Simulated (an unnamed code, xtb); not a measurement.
One start relaxed at several levels (xtb for GFN2-xTB, else the unnamed code in def2-TZVPD; the unnamed code runs restricted): [SiH2F3]−, start shape: trigonal bipyramidal, trans H/H.

```xyz
6

Si     0.0000     0.0000     0.0000
H      0.4581     0.9711     1.0221
H     -0.4581    -0.9711    -1.0221
F     -0.0926     1.2903    -1.1844
F     -1.3961    -0.3834     0.9900
F      1.4886    -0.9068     0.1943
```
Charge -1, spin multiplicity 1.

The start has about D3h symmetry, which a relaxation tends to keep; saddle points are then followed down their imaginary modes, and whether a run stops on one can hang on numerical noise. Bonds are judged by distance (1.2 times the sum of covalent radii, 1.32 for bridging hydrogen, 1.5 where pieces are held stiffly; atoms across a flat four-ring of two O, N, S or halogen bridges, and doubly bridged s-block atoms, are not joined).

```
level                  first stationary point  lowering from it (kcal/mol)                              final structure  point group  F–Si bonds (Å)  Si–H bonds (Å)  lowest mode (cm⁻¹)  rough cost (core-s, shared machine)
-----------  --------------------------------  ---------------------------  -------------------------------------------  -----------  --------------  --------------  ------------------  -----------------------------------
GFN2-xTB     saddle of order 2, 44i, 44i cm⁻¹                          4.9  same bonds, trigonal bipyramidal, trans F/F          C2v  1.631 to 1.718           1.470                 210                                    -
PBE0-D3(BJ)                           minimum                          0.0  same bonds, trigonal bipyramidal, trans H/H          D3h           1.671           1.522                 116                                   80
```

PBE0-D3(BJ): Another start of this set ends 4.57 kcal/mol lower at this level (trigonal bipyramidal, trans F/F; that end against this one: sorted bond angles differing by up to 58°; C2v).
